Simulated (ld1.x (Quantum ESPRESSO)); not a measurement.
Mn: TM pseudisation with PBEsol, scalar-relativistic reference atom.

ld1.x (Quantum ESPRESSO) 7.5 was run on this input:

```
&input
   title='Mn', zed=25., rel=1, dft='PBESOL', iswitch=3,
   config='[Ar] 3d5 4s2 4p0',
   nld=3, rlderiv=1.85, eminld=-8.0, emaxld=5.0, deld=0.04
 /
 &inputp
   pseudotype=2, tm=.true., lloc=0,
   nlcc=.true., rcore=1.20,
   file_pseudopw='Mn.UPF', file_wfcaegen='ae.wfc', file_wfcncgen='nc.wfc', file_beta='beta', file_chi='chi'
 /
3
3P  2  1   6.00   0.00  1.30  1.30  0.0
3D  3  2   5.00   0.00  1.70  1.70  0.0
3S  1  0   2.00   0.00  1.20  1.20  0.0
 &test
   configts(1)='3s2 3p6 3d5 4s2 4p0'
 /
```

Command:

```bash
ld1.x < Mn.in > Mn.out
```

Output (shortened: banner, matrices, multipoles, cross overlaps and the repeated all-electron block are left out):

```
Program LD1 v.7.5
     --------------------------- All-electron run ----------------------------

     Mn
     scalar relativistic calculation

     atomic number is 25.00
     dft =PBESOL   lsd =0 sic =0 latt =0  beta=0.20 tr2=1.0E-14
     Exchange-correlation= PBESOL
                           (   1   4  10   8   0   0   0)
     mesh =1187 r(mesh) = 100.09544 a.u. xmin = -7.00 dx = 0.01250
     1 Ry =  13.60569312 eV, c = 137.03599908

     n l     nl                  e(Ry)          e(Ha)          e(eV)
     1 0     1S 1( 2.00)      -472.0547      -236.0274     -6422.6318
     2 0     2S 1( 2.00)       -54.6174       -27.3087      -743.1073
     2 1     2P 1( 6.00)       -46.2864       -23.1432      -629.7589
     3 0     3S 1( 2.00)        -6.2947        -3.1474       -85.6441
     3 1     3P 1( 6.00)        -4.0044        -2.0022       -54.4824
     3 2     3D 1( 5.00)        -0.4993        -0.2497        -6.7940
     4 0     4S 1( 2.00)        -0.3766        -0.1883        -5.1246
     4 1     4P 1( 0.00)        -0.0990        -0.0495        -1.3473

     final scf error:  8.7E-15 reached in  28 iterations

     Etot =   -2314.330920 Ry,   -1157.165460 Ha,  -31488.076280 eV

     Ekin =    2339.588539 Ry,    1169.794269 Ha,   31831.723693 eV
     Encl =   -5527.166570 Ry,   -2763.583285 Ha,  -75200.932189 eV
     Eh   =     974.781424 Ry,     487.390712 Ha,   13262.576924 eV
     Exc  =    -101.534313 Ry,     -50.767157 Ha,   -1381.444708 eV

     normalization and overlap integrals

     s(1S/1S) =  1.000000  <r> =   0.0609  <r2> =    0.0050  r(max) =   0.0400
     s(2S/2S) =  1.000000  <r> =   0.2797  <r2> =    0.0924  r(max) =   0.2331
     s(2P/2P) =  1.000000  <r> =   0.2473  <r2> =    0.0752  r(max) =   0.1885
     s(3S/3S) =  1.000000  <r> =   0.8522  <r2> =    0.8387  r(max) =   0.7361
     s(3P/3P) =  1.000000  <r> =   0.9048  <r2> =    0.9664  r(max) =   0.7547
     s(3D/3D) =  1.000000  <r> =   1.2237  <r2> =    2.0297  r(max) =   0.7642
     s(4S/4S) =  1.000000  <r> =   3.0808  <r2> =   11.0264  r(max) =   2.5058
     s(4P/4P) =  1.000000  <r> =   4.4782  <r2> =   24.1204  r(max) =   3.3825

     ------------------------ End of All-electron run ------------------------

     --------------------- Generating NC pseudopotential ---------------------

      Generating local pot.: lloc=0, matching radius rcloc =   1.2000

      Computing core charge for nlcc:
     Message from routine set_rho_core:
     d rho/ d r > 0

      Wfc   3P  rcut= 1.292  Using Troullier-Martins method

      Wfc   3D  rcut= 1.701  Using Troullier-Martins method

     ------------------- End of pseudopotential generation -------------------

     Computing logarithmic derivative in   1.84484
     Computing logarithmic derivative in   1.84484
     Computing the partial wave expansion
       no projector for channel:   0
     R is outside the sphere for l=    1 j= 0.00
     R is outside the sphere for l=    2 j= 0.00

     ---------------------- Testing the pseudopotential ----------------------

     Mn
     scalar relativistic calculation

     atomic number is 25.00   valence charge is 15.00
     dft =PBESOL   lsd =0 sic =0 latt =0  beta=0.20 tr2=1.0E-14
     mesh =1187 r(mesh) = 100.09544 xmin = -7.00 dx = 0.01250

     n l     nl             e AE (Ry)        e PS (Ry)    De AE-PS (Ry)
     1 0     3S   1( 2.00)       -6.29472       -6.29474        0.00001
     2 1     3P   1( 6.00)       -4.00438       -4.00439        0.00001
     3 2     3D   1( 5.00)       -0.49935       -0.49935        0.00000
     2 0     4S   1( 2.00)       -0.37665       -0.40450        0.02785  !
     3 1     4P   1( 0.00)       -0.09902       -0.10262        0.00360

     eps = 2.0E-15  iter = 19

     Etot =   -2314.330920 Ry,   -1157.165460 Ha,  -31488.076280 eV
     Etotps =  -282.587539 Ry,    -141.293770 Ha,   -3844.799337 eV

     Ekin =      96.027645 Ry,      48.013822 Ha,    1306.522665 eV
     Encl =    -424.205023 Ry,    -212.102511 Ha,   -5771.603361 eV
     Ehrt =     173.207466 Ry,      86.603733 Ha,    2356.607624 eV
     Ecxc =    -100.195559 Ry,     -50.097780 Ha,   -1363.230030 eV
     (Ecc =     -75.536102 Ry,     -37.768051 Ha,   -1027.721019 eV)
     Epseu=     -27.422067 Ry,     -13.711034 Ha,    -373.096235 eV

     ---------------------- End of pseudopotential test ----------------------
```

The potential misses its own reference levels by up to 0.4 eV. ld1.x takes every shell without a wave as core, so the model core holds the 4s electrons as well and exchange and correlation see them twice. This cancels in the reference configuration, but the file is broken for other ones, and its errors say nothing about a proper core correction.

Generation and configuration tests took about 1.5 s on one core of a shared server CPU.
